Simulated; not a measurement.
Ionisation ladder of radon, from Rn XLV to Rn LXVI. Each ion is in the ground configuration listed by NIST, and IE = E(next ion) - E(this ion). Calculated with a radial shooting solver on a logarithmic mesh with Libxc functionals: Dirac Kohn-Sham, PBE, spin-unpolarised, spherical densities, finite nucleus; open shells fill j = l - 1/2 first; Fermi nuclear charge, rms radius 5.6915 fm.

species        configuration  E (hartree)  IE, Delta-SCF (eV)  IE, NIST (eV)       kind  error (eV)
Rn XLV              [Kr] 4d6  -22345.5809              2294.2           2293     theory        +1.2
Rn XLVI             [Kr] 4d5  -22261.2690              2360.7           2357     theory        +3.7
Rn XLVII            [Kr] 4d4  -22174.5138              2470.8           2467     theory        +3.8
Rn XLVIII           [Kr] 4d3  -22083.7144              2539.6           2535     theory        +4.6
Rn XLIX             [Kr] 4d2  -21990.3841              2609.1           2606     theory        +3.1
Rn L                [Kr] 4d1  -21894.5032              2679.0           2674     theory        +5.0
Rn LI                   [Kr]  -21796.0526              2949.3           2944     theory        +5.3
Rn LII     [Ar] 3d10 4s2 4p5  -21687.6696              3017.0           3010     theory        +7.0
Rn LIII    [Ar] 3d10 4s2 4p4  -21576.7982              3084.9           3082     theory        +2.9
Rn LIV     [Ar] 3d10 4s2 4p3  -21463.4312              3152.9           3149     theory        +3.9
Rn LV      [Ar] 3d10 4s2 4p2  -21347.5629              3446.1           3433     theory       +13.1
Rn LVI     [Ar] 3d10 4s2 4p1  -21220.9196              3519.6           3510     theory        +9.6
Rn LVII        [Ar] 3d10 4s2  -21091.5749              3718.6           3699     theory       +19.6
Rn LVIII       [Ar] 3d10 4s1  -20954.9184              3791.5           3777  semi-emp.       +14.5
Rn LIX             [Ar] 3d10  -20815.5831              6171.2           6169     theory        +2.2
Rn LX               [Ar] 3d9  -20588.7939              6328.0           6318     theory       +10.0
Rn LXI              [Ar] 3d8  -20356.2429              6486.3           6476     theory       +10.3
Rn LXII             [Ar] 3d7  -20117.8775              6645.9           6646     theory        -0.1
Rn LXIII            [Ar] 3d6  -19873.6457              6806.9           6807     theory        -0.1
Rn LXIV             [Ar] 3d5  -19623.4964              6969.3           6964     theory        +5.3
Rn LXV              [Ar] 3d4  -19367.3796              7289.8           7283     theory        +6.8
Rn LXVI             [Ar] 3d3  -19099.4850              7459.8           7450     theory        +9.8

Reference values: NIST Atomic Spectra Database (exp. = measured, semi-emp. = semi-empirical, theory = theoretical value adopted there). The ionisation energy per charge of the ion left behind rises most, in proportion, at Rn LIX ([Ar] 3d10), from 65.371 to 104.60 eV. Spin polarisation and multiplet splitting are left out, so open shells lie too high by an amount that depends on their filling.

Beside tabulated values, note that spin-unpolarised runs miss the spin-polarisation part of the exchange energy of open shells.

Time and hardware: 23 timed runs behind this took 0.06 to 0.1 s of wall time each (median 0.08 s), on one thread (processor not recorded).
